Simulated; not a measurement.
Q: These are the eigenvalues of the occupied orbitals of an atom or ion with whole-number occupations (eV). Calculated with a radial shooting solver on a logarithmic mesh with Libxc functionals: scalar-relativistic Kohn-Sham, LDA (Slater exchange, Perdew-Wang correlation), spin-unpolarised, spherical densities, point nucleus.

orbital  eigenvalue
1s        -116080.9
2s        -21751.71
2p        -18075.30
3s        -5534.645
3p        -4514.796
3d        -3631.873
4s        -1452.043
4p        -1118.989
4d        -784.7222
4f        -430.2397
5s        -366.9333
5p        -263.3779
5d        -154.4981
6s         -99.3344
6p         -71.9484
5f         -55.4549

Which element is it, and in what charge state? The configuration may be excited.

A: Z = 92, uranium, charge +5: U5+ in [Rn] 5f1. The list shows which subshells hold electrons but not how many an open one holds; the 1s level, -4265.9 hartree, gives Z - s = 92.4 by -(Z - s)^2/2, which with screening and relativity narrows Z to a few neighbours, and the depths of the outer levels then fix element, charge and occupations together.

Time and hardware: the calculation behind this took 0.16 s of wall time on one thread (processor not recorded).
